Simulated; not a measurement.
Reaction (formal exchange of groups at the In–F bond): `C[O][In]([F])[SH]` + CH₄ → `C[O][In]([CH3])[SH]` + H–F

Isolated molecules relaxed with PBE0-D4/def2-TZVP; ΔE leaves out vibrations. CBS: MP2 limit from def2 TZ/QZ plus the TZ coupled-cluster correction, frozen cores. This one scheme is used for every species. Functionals use def2-TZVPP. HSE06 is defined as in plane-wave codes. def2 core potentials past Kr. For In outer-core shells are correlated without core-valence functions, which leaves a few kJ/mol of doubt a bond. Each species was taken in one conformer, which may not be the lowest.

(1) Is it downhill or uphill in electronic energy at CCSD(T)/CBS, and by how much? (An estimate is asked.)

(2) What do these levels give: LDA (SPW92), PBE-D4, B97M-V, PBE0-D4, r2SCANh-D4, HSE06-D4, revPBE, BHLYP, CAM-B3LYP, HF/def2-SVP, HF/def2-QZVPP, CCSD/CBS(def2)? (Best estimate.)

Largest T1 diagnostic among the species: 0.016.

Results:

(1) The calculation gave: Uphill: ΔE = +67.1 kJ/mol.

(2) The calculation gave: LDA (SPW92) 59.5, PBE-D4 72.0, B97M-V 89.3, PBE0-D4 66.7, r2SCANh-D4 75.9, HSE06-D4 66.3, revPBE 79.7, BHLYP 82.9, CAM-B3LYP 84.3, HF/def2-SVP 93.8, HF/def2-QZVPP 93.0, CCSD/CBS(def2) 68.6 kJ/mol.

The D4 term adds −5.9 kJ/mol with B3LYP and −3.4 kJ/mol with PBE0; it sums over pairs of atoms, weighted by their polarisabilities, and B3LYP, whose exchange is more repulsive, gets the larger term. In def2-TZVPP, CCSD(T) changes the Hartree–Fock value by −26.9 kJ/mol (the triples alone add −1.5 kJ/mol) and MP2 changes it by −32.1 kJ/mol.

B3LYP here is the variant with VWN-RPA as its local correlation; programs differ in this.

Wall times of runs on species here (2 to 12 atoms): PBE-D4/def2-TZVPP single point (4 runs), 0.2 to 5.5 s each on 2 to 4 threads, plus one NVIDIA H100 GPU for one of the runs; PBE0-D4/def2-TZVP vibrational analysis (4 runs), 1.2 s to 2 min each on 2 to 4 threads, plus one NVIDIA H100 GPU for one of the runs. They ran on AMD EPYC 7R13 or Intel Xeon at 2.8 GHz (where recorded). Some hosts and some GPUs were shared with other jobs. The program was a development build.
